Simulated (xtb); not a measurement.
xtb input (GFN2-xTB):

```bash
xtb mol.xyz --gfn 2 --sp --chrg 1 --uhf 1
```
mol.xyz:
```
6

C     -1.82422356    -0.00727496    -0.06648002
C     -0.54561495     0.31879722    -0.02996540
C      0.69460172    -0.03732280     0.02657261
O      1.85279792    -0.16939667     0.07307410
H     -2.60217544     0.74973474    -0.11870559
H     -2.16878719    -1.03975820    -0.04665032
```

Output:

```
           -------------------------------------------------
          |                Calculation Setup                |
           -------------------------------------------------

           -------------------------------------------------
          |                 G F N 2 - x T B                 |
           -------------------------------------------------

        Reference                      10.1021/acs.jctc.8b01176
      * Hamiltonian:
        H0-scaling (s, p, d)           1.850000    2.230000    2.230000
        zeta-weighting                 0.500000
      * Dispersion:
        s8                             2.700000
        a1                             0.520000
        a2                             5.000000
        s9                             5.000000
      * Repulsion:
        kExp                           1.500000    1.000000
        rExp                           1.000000
      * Coulomb:
        alpha                          2.000000
        third order                    shell-resolved
        anisotropic                    true
        a3                             3.000000
        a5                             4.000000
        cn-shift                       1.200000
        cn-exp                         4.000000
        max-rad                        5.000000

          ...................................................
          :                      SETUP                      :
          :.................................................:
          :  # basis functions                  18          :
          :  # atomic orbitals                  18          :
          :  # shells                           10          :
          :  # electrons                        19          :
          :  max. iterations                   250          :
          :  Hamiltonian                  GFN2-xTB          :
          :  restarted?                      false          :
          :  GBSA solvation                  false          :
          :  PC potential                    false          :
          :  electronic temp.          300.0000000     K    :
          :  accuracy                    1.0000000          :
          :  -> integral cutoff          0.2500000E+02      :
          :  -> integral neglect         0.1000000E-07      :
          :  -> SCF convergence          0.1000000E-05 Eh   :
          :  -> wf. convergence          0.1000000E-03 e    :
          :  Broyden damping             0.4000000          :
          :  net charge                          1          :
          :  unpaired electrons                  1          :
          ...................................................

 iter      E             dE          RMSdq      gap      omega  full diag
   1    -11.0676040 -0.110676E+02  0.874E+00    2.02       0.0  T
   2    -11.0777524 -0.101485E-01  0.572E+00    1.94       1.0  T
   3    -11.0236050  0.541475E-01  0.292E+00    1.68       1.0  T
   4    -11.0793801 -0.557752E-01  0.104E+00    2.00       1.0  T
   5    -11.0863019 -0.692171E-02  0.133E-01    1.85       1.0  T
   6    -11.0863249 -0.230264E-04  0.988E-02    1.86       1.0  T
   7    -11.0863580 -0.331249E-04  0.462E-02    1.86       1.0  T
   8    -11.0863620 -0.397320E-05  0.844E-03    1.86       4.8  T
   9    -11.0863621 -0.892786E-07  0.647E-04    1.86      63.1  T
  10    -11.0863621 -0.134517E-08  0.245E-04    1.86     166.9  T

   *** convergence criteria satisfied after 10 iterations ***

         #    Occupation            Energy/Eh            Energy/eV
      -------------------------------------------------------------
         1        2.0000           -1.0239632             -27.8635
       ...           ...                  ...                  ...
         4        2.0000           -0.8550931             -23.2683
         5        2.0000           -0.8545588             -23.2537
         6        2.0000           -0.8367147             -22.7682
         7        2.0000           -0.7913967             -21.5350
         8        2.0000           -0.7700856             -20.9551
         9        2.0000           -0.7345328             -19.9877
        10        1.0000           -0.6626817             -18.0325 (HOMO)
        11                         -0.5943363             -16.1727 (LUMO)
        12                         -0.4674956             -12.7212
        13                         -0.4096857             -11.1481
        14                         -0.1511864              -4.1140
        15                         -0.0462026              -1.2572
       ...                                ...                  ...
        18                          0.9471028              25.7720
      -------------------------------------------------------------
                  HL-Gap            0.0683454 Eh            1.8598 eV
             Fermi-level           -0.6635581 Eh          -18.0563 eV

 SCC (total)                   0 d,  0 h,  0 min,  0.004 sec
 SCC setup                      ...        0 min,  0.000 sec (  3.092%)
 Dispersion                     ...        0 min,  0.000 sec (  2.417%)
 classical contributions        ...        0 min,  0.000 sec (  0.688%)
 integral evaluation            ...        0 min,  0.001 sec ( 12.917%)
 iterations                     ...        0 min,  0.002 sec ( 53.464%)
 molecular gradient             ...        0 min,  0.001 sec ( 22.612%)
 printout                       ...        0 min,  0.000 sec (  4.421%)

         :::::::::::::::::::::::::::::::::::::::::::::::::::::
         ::                     SUMMARY                     ::
         :::::::::::::::::::::::::::::::::::::::::::::::::::::
         :: total energy             -10.885493637877 Eh    ::
         :: gradient norm              0.147398916547 Eh/a0 ::
         :: HOMO-LUMO gap              1.859774082483 eV    ::
         ::.................................................::
         :: SCC energy               -11.086362302077 Eh    ::
         :: -> isotropic ES            0.141741507642 Eh    ::
         :: -> anisotropic ES         -0.020426663874 Eh    ::
         :: -> anisotropic XC          0.011192207195 Eh    ::
         :: -> dispersion             -0.001785381696 Eh    ::
         :: repulsion energy           0.200868664200 Eh    ::
         :: add. restraining           0.000000000000 Eh    ::
         :: total charge               1.000000000000 e     ::
         :::::::::::::::::::::::::::::::::::::::::::::::::::::

           -------------------------------------------------
          |                Property Printout                |
           -------------------------------------------------

    * Orbital Energies and Occupations

         #    Occupation            Energy/Eh            Energy/eV
      -------------------------------------------------------------
         1        2.0000           -1.0239632             -27.8635
         2        2.0000           -0.9454381             -25.7267
         3        2.0000           -0.9002956             -24.4983
         4        2.0000           -0.8550931             -23.2683
         5        2.0000           -0.8545588             -23.2537
         6        2.0000           -0.8367147             -22.7682
         7        2.0000           -0.7913967             -21.5350
         8        2.0000           -0.7700856             -20.9551
         9        2.0000           -0.7345328             -19.9877
        10        1.0000           -0.6626817             -18.0325 (HOMO)
        11                         -0.5943363             -16.1727 (LUMO)
        12                         -0.4674956             -12.7212
        13                         -0.4096857             -11.1481
        14                         -0.1511864              -4.1140
Note: The following floating-point exceptions are signalling: IEEE_DENORMAL
normal termination of xtb
        15                         -0.0462026              -1.2572
        16                          0.0444868               1.2105
        17                          0.3868112              10.5257
        18                          0.9471028              25.7720
      -------------------------------------------------------------
                  HL-Gap            0.0683454 Eh            1.8598 eV
             Fermi-level           -0.6635581 Eh          -18.0563 eV

     #   Z          covCN         q      C6AA      α(0)
     1   6 C        2.833     0.017    27.617     8.612
     2   6 C        1.962     0.091    28.811     8.668
     3   6 C        1.839     0.335    23.710     7.866
     4   8 O        0.856     0.061    14.328     5.075
     5   1 H        0.925     0.244     0.900     1.483
     6   1 H        0.925     0.252     0.869     1.457

 Mol. C6AA /au·bohr⁶  :        445.411496
 Mol. C8AA /au·bohr⁸  :      11366.767260
 Mol. α(0) /au        :         33.161964

Wiberg/Mayer (AO) data.
largest (>0.10) Wiberg bond orders for each atom

 ---------------------------------------------------------------------------
     #   Z sym  total        # sym  WBO       # sym  WBO       # sym  WBO
 ---------------------------------------------------------------------------
     1   6 C    3.903 --     2 C    1.978     5 H    0.857     6 H    0.818
                             4 O    0.178
     2   6 C    3.780 --     1 C    1.978     3 C    1.537     4 O    0.158
     3   6 C    3.901 --     4 O    2.259     2 C    1.537
     4   8 O    2.629 --     3 C    2.259     1 C    0.178     2 C    0.158
     5   1 H    0.937 --     1 C    0.857
     6   1 H    0.929 --     1 C    0.818
 ---------------------------------------------------------------------------

Topologies differ in total number of bonds
Writing topology from bond orders to xtbtopo.mol

molecular dipole:
                 x           y           z       tot (Debye)
 q only:       -1.736      -0.138      -0.059
   full:       -1.798      -0.107      -0.062       4.580
molecular quadrupole (traceless):
                xx          xy          yy          xz          yz          zz
 q only:       11.004       0.263      -4.386       0.637      -0.061      -6.618
  q+dip:       12.191       0.352      -4.066       0.733      -0.116      -8.125
   full:        9.377       0.639      -3.378       0.543      -0.060      -5.999

           -------------------------------------------------
          | TOTAL ENERGY              -10.885493637877 Eh   |
          | GRADIENT NORM               0.147398916547 Eh/α |
          | HOMO-LUMO GAP               1.859774082483 eV   |
           -------------------------------------------------

------------------------------------------------------------------------
------------------------------------------------------------------------
 total:
 SCF:
```
